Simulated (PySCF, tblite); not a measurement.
Isomers of [C4H5OP2]- (charge -1), one GFN2-xTB conformer each. Single-point energies are computed at PBE0/pcSseg-1 (PySCF, gas phase, no added dispersion term), electronic only.

Question: Rank them by PBE0/pcSseg-1 energy, lowest first (kcal/mol).
A. `[CH3:1][O:2][c:3]1[p:4][cH:5][cH:6][p-:7]1` (charge -1) with C1–O2–C3–P4 180°
B. `[CH3:1][O:2][c:3]1[cH:4][p-:5][cH:6][p:7]1` (charge -1) with C1–O2–C3–C4 179°

Answer: B (0.0), A (3.5).

Neighbours under 5.0 kcal/mol apart (COc1c[p-]cp1 and COc1pcc[p-]1) can change places with a better method, another conformer or zero-point energy. GFN2-xTB itself gives, in the same order: 0.0, 1.4. Both levels put the same isomer lowest.

Question: What happens when harmonic zero-point energies from GFN2-xTB frequencies are added?

Answer: 
```
      SMILES  ZPE (kcal/mol)  electronic (kcal/mol)  with ZPE (kcal/mol)
COc1c[p-]cp1            50.1                    0.0                  0.0
COc1pcc[p-]1            50.1                    3.5                  3.5
```

The zero-point energies span 0.0 kcal/mol. The order is unchanged.

Wall times with 12 atoms in the input, where recorded: PBE0/pcSseg-1 NMR shielding in PySCF (2 runs), 14 to 15 s each. They ran on one thread of Arm Neoverse V2 (where recorded). Each time covers all that its run computed. Some hosts were shared with other jobs.
